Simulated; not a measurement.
The numbers below are computed, except where a source is named.
All-electron atom: the osmium ion Os4+ in [Xe] 4f14 5d3.5 6s0.5 (fractional occupations, a model configuration). Code: a radial shooting solver on a logarithmic mesh with Libxc functionals. Model: scalar-relativistic Kohn-Sham, exchange-only PBE, spin-unpolarised, spherical densities, finite nucleus; Fermi nuclear charge, rms radius 5.4126 fm.

Local quantities along the radius. ELF = 1/(1 + alpha^2) is the electron localisation function; alpha = (tau - tau_W)/tau_unif compares the Pauli kinetic energy density with that of the uniform gas; -r V(r) is the screened charge that the Kohn-Sham potential presents (atomic units). tau is taken from the large components.

r (bohr),ELF,alpha,-r V(r)
0.001376,0.999,0.02505,75.39
0.001602,0.999,0.02640,75.28
0.00185,0.999,0.02802,75.16
0.002154,0.999,0.03020,75.01
0.002487,0.999,0.03283,74.85
0.002895,0.999,0.03640,74.65
0.003344,0.998,0.04078,74.43
0.003893,0.998,0.04686,74.17
0.004496,0.997,0.05456,73.88
0.005234,0.996,0.06563,73.54
0.006044,0.994,0.08020,73.16
0.007037,0.990,0.1021,72.71
0.008126,0.983,0.1324,72.22
0.009461,0.968,0.1804,71.64
0.01093,0.941,0.2500,71.02
0.01272,0.883,0.3636,70.27
0.01469,0.782,0.5282,69.48
0.01696,0.632,0.7633,68.59
0.01975,0.465,1.072,67.53
0.02281,0.361,1.332,66.42
0.02655,0.333,1.415,65.12
0.03067,0.386,1.261,63.77
0.0357,0.509,0.9819,62.20
0.04123,0.637,0.7551,60.57
0.048,0.724,0.6180,58.68
0.05543,0.741,0.5918,56.73
0.06453,0.680,0.6857,54.49
0.07452,0.544,0.9153,52.21
0.08676,0.391,1.249,49.64
0.1002,0.347,1.373,47.06
0.1166,0.442,1.123,44.24
0.1347,0.602,0.8137,41.46
0.1568,0.710,0.6389,38.42
0.1811,0.704,0.6485,35.46
0.2108,0.548,0.9075,32.29
0.2435,0.330,1.424,29.26
0.2835,0.282,1.596,26.08
0.3274,0.449,1.107,23.18
0.3781,0.645,0.7425,20.36
0.4402,0.715,0.6319,17.52
0.5083,0.672,0.6994,15.09
0.5918,0.532,0.9379,12.86
0.6834,0.384,1.266,11.07
0.7956,0.342,1.388,9.492
0.9189,0.434,1.142,8.281
1.07,0.567,0.8730,7.240
1.235,0.607,0.8046,6.438
1.438,0.531,0.9391,5.776
1.661,0.383,1.269,5.311
1.934,0.232,1.820,4.965
2.233,0.143,2.443,4.743
2.6,0.093,3.117,4.588
3.002,0.062,3.887,4.506
3.495,0.034,5.294,4.450
4.036,0.015,8.174,4.363
4.699,0.004,15.79,4.241
5.427,0.001,36.76,4.139
6.318,0.000,116.8,4.066

On this mesh the ELF has minima near r = 0.027, 0.10, 0.28, 0.80 bohr, which separate the shells, and maxima near 0.055 (0.74), 0.16 (0.71), 0.44 (0.71), 1.2 (0.61).

Cost: the run behind this took 0.22 s (wall time) on one thread (processor not recorded).
